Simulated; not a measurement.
Reaction: SrF2 (SMILES [F][Sr][F]) → SrF2+ (parent SMILES [Sr]([F])[F], doublet) + e-
Each species at its own B3LYP-D3(BJ)/def2-TZVP minimum. The cation has rearranged: its two fluorines have drawn together into an F2−-like pair bound side-on to Sr, while neutral SrF2 is an open, bent F–Sr–F.

Total energies in hartree. Open shells are spin-unrestricted; no spin-orbit coupling. Correlated methods leave the cores frozen (noble-gas shells, and filled d and f shells in the p block). Past Kr the def2 sets carry scalar-relativistic core potentials. The UHF reference of F2Sr+ (parent SMILES [F][Sr][F], doublet) is spin-contaminated (<S^2> up to 0.05 over the pure value in the sets run). The determinant of F2Sr+ (parent SMILES [F][Sr][F], doublet) is a saddle point of the SCF energy; a lower one exists, which strains HF and MP2. The spin of F2Sr+ (parent SMILES [F][Sr][F], doublet) was assumed; of the determinants compared in def2-TZVPP, the one used has the lowest CCSD energy, though not the lowest HF energy.

```tsv
species	HF/def2-TZVPP	CCSD(T)/def2-TZVPP	HF/def2-QZVPP	CCSD(T)/def2-QZVPP	CCSDT(Q)/def2-TZVPP
1: SrF2 (SMILES [F][Sr][F])	-229.46161	-230.02144	-229.47769	-230.09330	-230.02212
2: SrF2+ (parent SMILES [F][Sr][F], doublet)	-229.10579	-229.64046	-229.12110	-229.70682	-229.64248
```

Question: Work out the adiabatic ionisation energy (electronic) in eV: take Hartree-Fock from def2-QZVPP, extrapolate the CCSD(T) correlation energy as X^-3 (X = 3, 4), and add CCSDT(Q) - CCSD(T) in def2-TZVPP. 1 hartree = 27.211 eV.

Answer: 
Species 1: correlation (64·(-0.61561) - 27·(-0.55983))/37 = -0.65631; step -0.00068; E1 = -229.47769 + (-0.65631) + (-0.00068) = -230.13468
Species 2: correlation (64·(-0.58572) - 27·(-0.53467))/37 = -0.62297; step -0.00202; E2 = -229.12110 + (-0.62297) + (-0.00202) = -229.74609
-1·E1 +1·E2 = 0.38859 hartree = 10.57 eV.
